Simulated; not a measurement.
The francium ion Fr68+, configuration [Ar] 3d1.

Method: Dirac Kohn-Sham, LB94 model potential, spin-unpolarised, spherical densities, finite nucleus; open shells fill j = l - 1/2 first; Fermi nuclear charge, rms radius 5.6951 fm; computed with a radial shooting solver on a logarithmic mesh with Libxc functionals.

Energy parts (hartree):
| part | energy |
|---|---|
| kinetic | 23558.2952 |
| electron-nucleus | -44361.4189 |
| Hartree | 1983.7584 |
(The LB94 potential has no energy functional, so no total or exchange-correlation energy is given.)

Orbitals (lengths in bohr, moments of r in powers of bohr):
orbital  occ.  eigenvalue (hartree)      <r>       <r^4>  <1/r>      <r^2>
1s1/2       2             -3931.042  0.01478   2.611e-07  111.4  0.0003049
2s1/2       2             -881.3783  0.06094  0.00003500  28.06   0.004459
2p1/2       2             -858.4081  0.04964  0.00002021  28.01   0.003099
2p3/2       4             -749.3065  0.05896  0.00003463  21.56   0.004224
3s1/2       2             -343.6559   0.1512    0.001022  10.90    0.02624
3p1/2       2             -334.7096   0.1413   0.0008445  10.85    0.02331
3p3/2       4             -306.3390   0.1559    0.001206  9.084    0.02815
3d3/2       1             -294.1670   0.1327   0.0007009  8.977    0.02043
3d5/2       0             -287.8358   0.1372   0.0007786  8.602    0.02169

The highest occupied level is 3d3/2 at -8004.7 eV. For comparison, the ionisation energy in NIST's Atomic Spectra Database is 8020 eV (theoretical). In exact Kohn-Sham theory the highest level is minus the ionisation energy, but local and semilocal functionals leave it too shallow, through self-interaction and a potential that decays too fast; potentials with the right tail come closer. The electron density at the nucleus is 4.07e+06 e/bohr^3.

Beside tabulated values, note that spin-unpolarised runs miss the spin-polarisation part of the exchange energy of open shells.

The run behind this took 0.12 s (wall time) on one thread (processor not recorded).
